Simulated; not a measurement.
Ideal-gas functions of CH$_{4}$ClGaSe (`[CH3][Ga]([Cl])[SeH]`) at 400 K and 1 bar, from a frequency run at PBE0-D4/def2-TZVP.

Molar mass 200.18 g/mol, point group Cs (symmetry number 1), electronic degeneracy 1, moments of inertia 153.804, 407.509, 558.167 u Å². Harmonic wavenumbers (cm⁻¹, unscaled): 51, 100, 129, 134, 260, 283, 408, 592, 606, 718, 764, 1228, 1445, 1445, 2451, 3062, 3150, 3167.

Use S(trans) = R[1.5 ln M + 2.5 ln T − 1.1517]; rotational temperatures θ = 24.2544 K / I; S(rot) = R[ln(√π/σ · √(T³/θAθBθC)) + 1.5]; for each mode x = 1.438777 ν̃/T, S = R[x/(eˣ − 1) − ln(1 − e⁻ˣ)] and H = RT x/(eˣ − 1); 1 cm⁻¹ = 0.0119627 kJ/mol; R = 8.31446 J/(mol·K).

Task: By hand: the entropy, in J/(mol·K).

Result: Translation 181.1. Rotation: θ = 0.1577, 0.0595, 0.0435 K, giving 124.4. Vibration, mode by mode: 22.43, 16.86, 14.77, 14.46, 9.17, 8.52, 5.83, 3.44, 3.31, 2.41, 2.11, 0.55, 0.29, 0.29, 0.01, 0.00, 0.00, 0.00, in all 104.5. Electronic 0.0. Sum 410.0 J/(mol·K).

Task: By hand: H − E and G − E in kJ/mol, counted from the electronic energy.

Result: Zero-point energy ½ × 19993 × 0.0119627 = 119.6; thermal vibration 20.0; translation, rotation and pV give 4 RT = 13.3. H − E = 152.9 kJ/mol, and G − E = 152.9 − 400 × 410.0/1000 = -11.1 kJ/mol.

Vibration gives 25 % of the entropy, 68.5 J/(mol·K) of it from the modes under 150 cm⁻¹: soft modes count most, and the harmonic formula is weakest for them. The sum counts one conformer and one mirror image; others add a mixing term.

Wall-clock times of runs on this molecule (8 atoms): PBE0-D4/def2-TZVP relaxation, 58 s; PBE0-D4/def2-TZVP vibrational analysis, 1.7 min. They ran on 4 threads of Intel Xeon Platinum 8488C. The hosts were shared with other jobs. The program was a development build.
